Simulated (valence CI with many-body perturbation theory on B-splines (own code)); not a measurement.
Ra73+: electric-dipole lines

Computed by valence CI with perturbative core correlation (CI+MBPT): five valence electrons over a frozen Dirac-Fock core [Ne], a basis of 11 s, 11 p, 10 d, 8 f, 5 g, 2 h functions for each j, with the one-electron correlation potential Σ1 (screened to all orders), the two-electron term Σ2, the three-electron term Σ3, Breit, model QED; selected single and double excitations, second order for the rest, scaled by the run's own slope (own B-spline code, finite nucleus).

The last digits are not significant, and no measured levels were compared; by estimate large intervals hold to a few tenths of a per cent, small ones and those within an open d or f shell to about a per cent. Among the levels kept, up to 3300 cm⁻¹ of a level comes from second order outside the variational space, and about a tenth of that is noise between levels of different J, which matters for small intervals.

Lines 101 to 150 of 581 in falling wavelength, among levels below 20518 × 10³ cm⁻¹, chosen from the strongest by gf and those to the six lowest levels. Wavelengths and rates use the calculated energies. Electric multipoles are in the length gauge, E1 and E2 with the static RPA response of the core. Weak lines are less certain than strong ones. Lines between different terms over intervals too small for the method are left out, as are lines whose strength nearly cancels. The highest levels of a list are the least certain.

Levels are named by their leading jj configuration (3d3/2^4 stands for four electrons in 3d with j = 3/2), which in mixed levels can hold well under half, so a name can repeat and another be missing. Letters in brackets count levels of one name in rising energy.

| λ vac (nm) | Upper | Lower | A (s⁻¹) | S (a.u.) with core polarisation | S without |
| --- | --- | --- | --- | --- | --- |
| 2.673 | (3s^2 3p3/2^2 3d5/2) J=1/2 | (3s^2 3p3/2^3) J=3/2 | 2.81e+11 | 5.30e-03 | 5.36e-03 |
| 2.670 | (3s^2 3p1/2 3d5/2^2) J=3/2 | (3s^2 3p1/2 3p3/2 3d5/2) J=1/2 | 3.30e+11 | 1.24e-02 | 1.25e-02 |
| 2.656 | (3s 3p1/2^2 3p3/2 3d5/2) J=3/2 [a] | (3s 3p1/2^2 3p3/2^2) J=3/2 | 1.90e+11 | 7.02e-03 | 7.09e-03 |
| 2.650 | (3s^2 3p1/2 3p3/2 3d5/2) J=3/2 [a] | (3s^2 3p1/2 3p3/2^2) J=5/2 | 5.27e+10 | 1.94e-03 | 1.96e-03 |
| 2.649 | (3s^2 3p3/2 3d3/2 3d5/2) J=9/2 [a] | (3s^2 3p3/2^2 3d3/2) J=7/2 | 5.79e+10 | 5.31e-03 | 5.36e-03 |
| 2.639 | (3s^2 3p1/2 3d5/2^2) J=9/2 | (3s^2 3p1/2 3p3/2 3d5/2) J=7/2 [b] | 8.88e+11 | 8.05e-02 | 8.14e-02 |
| 2.638 | (3s^2 3p1/2 3d5/2^2) J=7/2 | (3s^2 3p1/2 3p3/2 3d5/2) J=5/2 [b] | 9.93e+11 | 7.19e-02 | 7.27e-02 |
| 2.637 | (3s 3p1/2^2 3d5/2^2) J=7/2 | (3s 3p1/2^2 3p3/2 3d5/2) J=5/2 [b] | 6.59e+11 | 4.77e-02 | 4.82e-02 |
| 2.636 | (3s^2 3p1/2 3d5/2^2) J=5/2 | (3s^2 3p1/2 3p3/2 3d5/2) J=3/2 [b] | 3.57e+11 | 1.93e-02 | 1.95e-02 |
| 2.633 | (3s 3p1/2 3p3/2^2 3d5/2) J=7/2 [b] | (3s 3p1/2 3p3/2^3) J=5/2 | 8.65e+10 | 6.23e-03 | 6.29e-03 |
| 2.626 | (3s^2 3p1/2 3p3/2 3d5/2) J=5/2 [a] | (3s^2 3p1/2 3p3/2^2) J=5/2 | 2.75e+11 | 1.47e-02 | 1.49e-02 |
| 2.622 | (3s^2 3p3/2 3d3/2 3d5/2) J=3/2 [a] | (3s^2 3p3/2^2 3d3/2) J=1/2 | 1.86e+11 | 6.61e-03 | 6.68e-03 |
| 2.618 | (3s^2 3p3/2 3d3/2 3d5/2) J=5/2 [b] | (3s^2 3p3/2^2 3d3/2) J=3/2 [a] | 1.32e+11 | 6.99e-03 | 7.06e-03 |
| 2.615 | (3s 3p1/2^2 3d5/2^2) J=3/2 | (3s 3p1/2^2 3p3/2 3d5/2) J=3/2 [b] | 2.36e+11 | 8.33e-03 | 8.42e-03 |
| 2.615 | (3s 3p1/2^2 3d3/2 3d5/2) J=3/2 [b] | (3s 3p1/2^2 3p3/2 3d3/2) J=1/2 [b] | 1.78e+11 | 6.30e-03 | 6.36e-03 |
| 2.614 | (3s^2 3p1/2 3d3/2 3d5/2) J=7/2 [a] | (3s^2 3p1/2 3p3/2 3d3/2) J=7/2 | 1.45e+11 | 1.02e-02 | 1.03e-02 |
| 2.606 | (3s^2 3p3/2 3d3/2 3d5/2) J=3/2 [a] | (3s^2 3p3/2^2 3d3/2) J=3/2 [a] | 1.69e+11 | 5.89e-03 | 5.95e-03 |
| 2.595 | (3s 3p1/2^2 3d5/2^2) J=3/2 | (3s 3p1/2^2 3p3/2 3d5/2) J=5/2 [b] | 1.39e+11 | 4.78e-03 | 4.83e-03 |
| 2.590 | (3s^2 3p1/2 3d3/2 3d5/2) J=5/2 [b] | (3s^2 3p1/2 3p3/2 3d3/2) J=3/2 [b] | 5.94e+11 | 3.06e-02 | 3.09e-02 |
| 2.585 | (3s^2 3p3/2 3d3/2 3d5/2) J=1/2 [a] | (3s^2 3p3/2^2 3d3/2) J=1/2 | 2.78e+11 | 4.74e-03 | 4.79e-03 |
| 2.582 | (3s 3p1/2^2 3d5/2^2) J=3/2 | (3s 3p1/2^2 3p3/2 3d5/2) J=1/2 | 3.19e+11 | 1.08e-02 | 1.09e-02 |
| 2.581 | (3s 3p1/2^2 3d3/2 3d5/2) J=7/2 [b] | (3s 3p1/2^2 3p3/2 3d3/2) J=5/2 [b] | 3.79e+11 | 2.58e-02 | 2.60e-02 |
| 2.579 | (3s 3p1/2^2 3d5/2^2) J=9/2 | (3s 3p1/2^2 3p3/2 3d5/2) J=7/2 [a] | 6.31e+11 | 5.34e-02 | 5.39e-02 |
| 2.576 | (3s 3p1/2 3p3/2^2 3d5/2) J=3/2 [c] | (3s 3p1/2 3p3/2^3) J=1/2 | 1.73e+11 | 5.84e-03 | 5.90e-03 |
| 2.576 | (3s^2 3p1/2 3d5/2^2) J=5/2 | (3s^2 3p1/2 3p3/2 3d5/2) J=7/2 [b] | 2.03e+11 | 1.03e-02 | 1.04e-02 |
| 2.575 | (3s 3p1/2 3p3/2^2 3d5/2) J=3/2 [b] | (3s 3p1/2 3p3/2^3) J=5/2 | 3.64e+11 | 1.23e-02 | 1.24e-02 |
| 2.575 | (3s 3p1/2^2 3d3/2 3d5/2) J=1/2 | (3s 3p1/2^2 3p3/2 3d3/2) J=1/2 [b] | 4.64e+11 | 7.81e-03 | 7.89e-03 |
| 2.573 | (3s 3p1/2^2 3d3/2 3d5/2) J=5/2 [b] | (3s 3p1/2^2 3p3/2 3d3/2) J=3/2 [b] | 3.08e+11 | 1.55e-02 | 1.57e-02 |
| 2.573 | (3s^2 3p1/2 3p3/2 3d5/2) J=3/2 [a] | (3s^2 3p1/2 3p3/2^2) J=3/2 | 4.26e+11 | 1.43e-02 | 1.45e-02 |
| 2.572 | (3s^2 3p3/2 3d3/2 3d5/2) J=5/2 [b] | (3s^2 3p3/2^2 3d3/2) J=5/2 | 2.47e+11 | 1.24e-02 | 1.26e-02 |
| 2.556 | (3s^2 3p3/2 3d3/2 3d5/2) J=7/2 [b] | (3s^2 3p3/2^2 3d3/2) J=7/2 | 4.82e+11 | 3.18e-02 | 3.21e-02 |
| 2.555 | (3s 3p1/2 3p3/2^2 3d5/2) J=5/2 [a] | (3s 3p1/2 3p3/2^3) J=3/2 [a] | 1.85e+11 | 9.14e-03 | 9.23e-03 |
| 2.551 | (3s 3p1/2^2 3p3/2 3d5/2) J=5/2 [a] | (3s 3p1/2^2 3p3/2^2) J=5/2 | 4.55e+11 | 2.24e-02 | 2.26e-02 |
| 2.551 | (3s^2 3p1/2 3p3/2 3d5/2) J=5/2 [a] | (3s^2 3p1/2 3p3/2^2) J=3/2 | 1.61e+11 | 7.90e-03 | 7.98e-03 |
| 2.550 | (3s^2 3p1/2^2 3d5/2) J=5/2 | (3s^2 3p1/2^2 3p3/2) J=3/2 | 6.42e+11 | 3.15e-02 | 3.18e-02 |
| 2.550 | (3s^2 3p3/2 3d3/2 3d5/2) J=5/2 [b] | (3s^2 3p3/2^2 3d3/2) J=7/2 | 1.03e+11 | 5.05e-03 | 5.10e-03 |
| 2.547 | (3s 3p1/2^2 3d5/2^2) J=7/2 | (3s 3p1/2^2 3p3/2 3d5/2) J=7/2 [b] | 3.06e+11 | 2.00e-02 | 2.02e-02 |
| 2.543 | (3s 3p1/2 3p3/2^2 3d5/2) J=1/2 [c] | (3s 3p1/2 3p3/2^3) J=3/2 [b] | 4.30e+11 | 6.97e-03 | 7.05e-03 |
| 2.538 | (3s^2 3p1/2 3d3/2 3d5/2) J=5/2 [a] | (3s^2 3p1/2 3p3/2 3d3/2) J=3/2 [a] | 4.42e+11 | 2.14e-02 | 2.16e-02 |
| 2.537 | (3s^2 3p3/2 3d3/2 3d5/2) J=3/2 [b] | (3s^2 3p3/2^2 3d3/2) J=3/2 [b] | 6.72e+11 | 2.17e-02 | 2.19e-02 |
| 2.537 | (3s^2 3p1/2 3p3/2 3d5/2) J=3/2 [b] | (3s^2 3p1/2 3p3/2^2) J=1/2 | 6.55e+11 | 2.11e-02 | 2.13e-02 |
| 2.535 | (3s 3p1/2^2 3p3/2 3d5/2) J=1/2 | (3s 3p1/2^2 3p3/2^2) J=1/2 | 6.79e+11 | 1.09e-02 | 1.10e-02 |
| 2.535 | (3s^2 3p1/2 3d3/2 3d5/2) J=7/2 [a] | (3s^2 3p1/2 3p3/2 3d3/2) J=5/2 [a] | 5.46e+11 | 3.51e-02 | 3.54e-02 |
| 2.529 | (3s^2 3p1/2 3d3/2 3d5/2) J=3/2 [b] | (3s^2 3p1/2 3p3/2 3d3/2) J=3/2 [b] | 1.60e+11 | 5.10e-03 | 5.15e-03 |
| 2.527 | (3s 3p1/2 3p3/2^2 3d5/2) J=1/2 [c] | (3s 3p1/2 3p3/2^3) J=1/2 | 5.35e+11 | 8.51e-03 | 8.60e-03 |
| 2.525 | (3s^2 3p1/2 3d3/2 3d5/2) J=9/2 | (3s^2 3p1/2 3p3/2 3d3/2) J=7/2 | 6.96e+11 | 5.52e-02 | 5.58e-02 |
| 2.524 | (3s^2 3p1/2 3d5/2^2) J=7/2 | (3s^2 3p1/2 3p3/2 3d5/2) J=5/2 [a] | 7.74e+10 | 4.91e-03 | 4.96e-03 |
| 2.521 | (3s 3p1/2^2 3d3/2 3d5/2) J=3/2 [b] | (3s 3p1/2^2 3p3/2 3d3/2) J=3/2 [b] | 3.44e+11 | 1.09e-02 | 1.10e-02 |
| 2.521 | (3s 3p1/2^2 3d3/2 3d5/2) J=7/2 [a] | (3s 3p1/2^2 3p3/2 3d3/2) J=5/2 [a] | 5.08e+11 | 3.22e-02 | 3.25e-02 |
| 2.516 | (3s^2 3p1/2 3p3/2 3d5/2) J=1/2 | (3s^2 3p1/2 3p3/2^2) J=1/2 | 9.06e+11 | 1.43e-02 | 1.44e-02 |

Timing: the calculation behind this took 2.3 min (wall time) on one thread of Intel Xeon Platinum 8559C (Emerald Rapids). The host was shared with other jobs, which can slow a run.
